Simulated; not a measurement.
Results at the PBE0-D4/def2-TZVP geometry: size of the dipole moment (B3LYP/def2-TZVPP) 2.14 D; size of the dipole moment (ωB97M-V/def2-TZVPP) 2.13 D; zero-point energy (PBE0-D4/def2-TZVP) 110.4 kJ/mol.

Q: Which molecule gave them?
A. `C#[C][GeH][F]`•
B. `C[Si](N)N`•
C. `C[NH][Ge]([F])[F]`•
D. `C[Si](F)F`•

A: D. The others give `C#[C][GeH][F]`•: 2.26, 2.26, 73.5; `C[Si](N)N`•: 0.70, 0.65, 232.1; `C[NH][Ge]([F])[F]`•: 4.09, 3.90, 153.2.

B3LYP here is the variant with VWN-RPA as its local correlation; programs differ in this.

Wall times of runs on species here: PBE0-D4/def2-TZVP vibrational analysis (4 runs), 24 s to 9.2 min each. They ran on 2 to 4 threads of Arm Neoverse V2 (where recorded). Some shared hosts; development build.
